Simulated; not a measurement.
# C2H9Si2+: where a starting geometry ends

The starting geometry of this gas-phase singlet was optimised with GFN2-xTB; its bonds are those of `C[SiH+][SiH2]C`.

```yaml
atoms:
  - { symbol: C, position_ang: [-1.9940, 0.8442, 1.7450] }
  - { symbol: C, position_ang: [-0.9386, -1.7675, -1.9517] }
  - { symbol: Si, position_ang: [-1.2693, 1.0180, 0.0110] }
  - { symbol: Si, position_ang: [0.1896, -0.5186, -1.0796] }
  - { symbol: H, position_ang: [-1.6141, -0.0286, 2.2756] }
  - { symbol: H, position_ang: [-3.0812, 0.7567, 1.7124] }
  - { symbol: H, position_ang: [-1.7699, 1.7196, 2.3570] }
  - { symbol: H, position_ang: [-1.8386, 2.2541, -0.5389] }
  - { symbol: H, position_ang: [1.0152, 0.2722, -1.9994] }
  - { symbol: H, position_ang: [0.9821, -1.1102, 0.0070] }
  - { symbol: H, position_ang: [-0.3403, -2.5308, -2.4438] }
  - { symbol: H, position_ang: [-1.5530, -1.3009, -2.7185] }
  - { symbol: H, position_ang: [-1.6021, -2.2800, -1.2588] }
```

Question: Predict what it relaxes into with PBE0-D3(BJ)/def2-SVP.

Answer: It keeps its bonds, and is `C[SiH+][SiH2]C`.

The energy falls by 0.16 eV over 46 steps:

```json
{"step": "1", "E − E(last) (eV)": "0.157"}
{"step": "6", "E − E(last) (eV)": "0.029"}
{"step": "11", "E − E(last) (eV)": "0.028"}
{"step": "16", "E − E(last) (eV)": "0.020"}
{"step": "21", "E − E(last) (eV)": "0.010"}
{"step": "26", "E − E(last) (eV)": "0.003"}
{"step": "31", "E − E(last) (eV)": "0.001"}
{"step": "36", "E − E(last) (eV)": "0.000"}
{"step": "41", "E − E(last) (eV)": "0.000"}
{"step": "46", "E − E(last) (eV)": "0.000"}
```

Final geometry (Å):

```xyz
13

C    -1.6213    1.2930    1.8261
C    -0.7209   -1.5831   -2.4267
Si   -1.8133    0.4750    0.1983
Si   -0.1831   -0.9428   -0.7657
H    -0.6670    1.0711    2.3226
H    -2.4622    0.9905    2.4793
H    -1.7297    2.3865    1.6937
H    -3.1141    0.7958   -0.4573
H     0.9939   -0.0238   -0.7580
H    -0.0508   -1.9554    0.3241
H     0.0733   -2.2363   -2.8228
H    -0.8758   -0.7645   -3.1447
H    -1.6430   -2.1780   -2.3517
```

The end wasn't checked by frequencies. Run with an electronic-structure code, 80 s on 2 threads of AMD EPYC 7R43 64-Core Processor (Zen 3) (shared host).
